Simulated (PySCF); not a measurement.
**SMILES S=Cc1ccco1, C₅H₄OS**

Geometry:
| atom | x (Å) | y (Å) | z (Å) |
| --- | --- | --- | --- |
| S1 | 2.945 | 1.127 | 0.584 |
| C2 | 1.961 | -0.080 | 0.101 |
| C3 | 0.534 | -0.030 | 0.059 |
| C4 | -0.393 | 0.943 | 0.378 |
| C5 | -1.667 | 0.384 | 0.121 |
| C6 | -1.429 | -0.889 | -0.336 |
| O7 | -0.120 | -1.144 | -0.376 |
| H8 | 2.373 | -1.045 | -0.234 |
| H9 | -0.147 | 1.934 | 0.751 |
| H10 | -2.640 | 0.853 | 0.252 |
| H11 | -2.089 | -1.692 | -0.657 |

Theory: quadratic response B3LYP/def2-SVPD first hyperpolarisability, Taylor convention, gas phase in PySCF. Geometry: PBE0-D3(BJ)/def2-SVP.

**Question.** Give the tensor of the static β(0;0,0) in the axes of these coordinates.

**Answer.** In au, Taylor convention; rows are the first index (the induced dipole):
|  | xx | yy | zz | xy | xz | yz |
| --- | --- | --- | --- | --- | --- | --- |
| x | -1027.5 | -13.8 | -51.2 | -171.1 | -101.2 | +7.8 |
| y | -171.1 | -60.2 | -28.8 | -13.8 | +7.8 | +3.9 |
| z | -101.2 | +3.9 | -43.4 | +7.8 | -51.2 | -28.8 |

Norm of βᵢ = ⅓ Σⱼ (βᵢⱼⱼ + βⱼᵢⱼ + βⱼⱼᵢ): 1131.9 au, hyper-Rayleigh value 459.4 au.

Run time: the PySCF run behind this (11 atoms in its input) took 23 s of wall time on one thread of Arm Neoverse V1, with a peak memory of 0.62 GiB. The host was shared with other jobs.
